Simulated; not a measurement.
Born–Oppenheimer molecular dynamics of F₂GeH₆ (9 atoms, charge 0, multiplicity 1). It starts at the highest image of a converged band. Of that band: The profile has 2 maxima (images 1, 3) with wells between them (image 2): this band takes more than one step, which may be the mechanism or a detour left from its start path. Neighbouring images differ by up to 1.4 eV, so the band resolves the path poorly. A vibrational analysis at the climbing image gives 2 clearly imaginary modes (960i, 66i cm⁻¹): a point of higher order, so a lower path passes nearby.

These are results of RKS B3LYP-D4/def2-SVP, not measurements.

| Quantity | Value |
| --- | --- |
| ensemble | NVE (velocity Verlet) |
| time step | 0.5 fs |
| steps asked | 200 |
| starting velocities drawn for | 300 K |
| seed | 8744 |

First frame:

```xyz
9
Properties=species:S:1:pos:R:3
Ge -0.823 0.151 -0.679
H 0.659 0.983 -0.050
H -0.861 1.536 -1.409
H -2.027 0.147 0.271
H -0.692 -0.889 -1.799
H 0.917 -0.926 1.117
F -0.033 -1.315 0.515
H 1.154 0.561 0.585
F 1.706 -0.248 1.450
```

How far do the bonds stretch over the last three quarters of this one trajectory? (Pairs bonded in most of those frames.)


| bond | mean (Å) | spread (Å) | shortest | longest |
| --- | --- | --- | --- | --- |
| Ge1–H3 | 1.546 | 0.021 | 1.51 | 1.59 |
| Ge1–H4 | 1.540 | 0.006 | 1.53 | 1.55 |
| Ge1–H5 | 1.540 | 0.015 | 1.52 | 1.57 |
| Ge1–F7 | 1.784 | 0.111 | 1.64 | 1.97 |
| H2–H8 | 0.762 | 0.008 | 0.75 | 0.77 |
| H6–F9 | 0.935 | 0.011 | 0.92 | 0.96 |

Mean temperature of the second half: 1539 K. The conserved energy stayed within 0.057 meV per atom of its start (net change -0.001 meV per atom), so the integration is sound. The kinetic energy rose, since the run started high on the potential surface and went downhill. It ends in pieces (FGeH3 + FH + H2), so much of that is their flight and rotation, not heat. A run of 0.1 ps of so small a system gives no equilibrium averages. The orbitals stay closed-shell, which can raise the energy where a bond breaks towards radicals; this wasn't checked here.

The run took 6.7 min on 2 threads of Intel(R) Xeon(R) Platinum 8488C (Sapphire Rapids), on a shared host, peak memory 0.2 GiB.
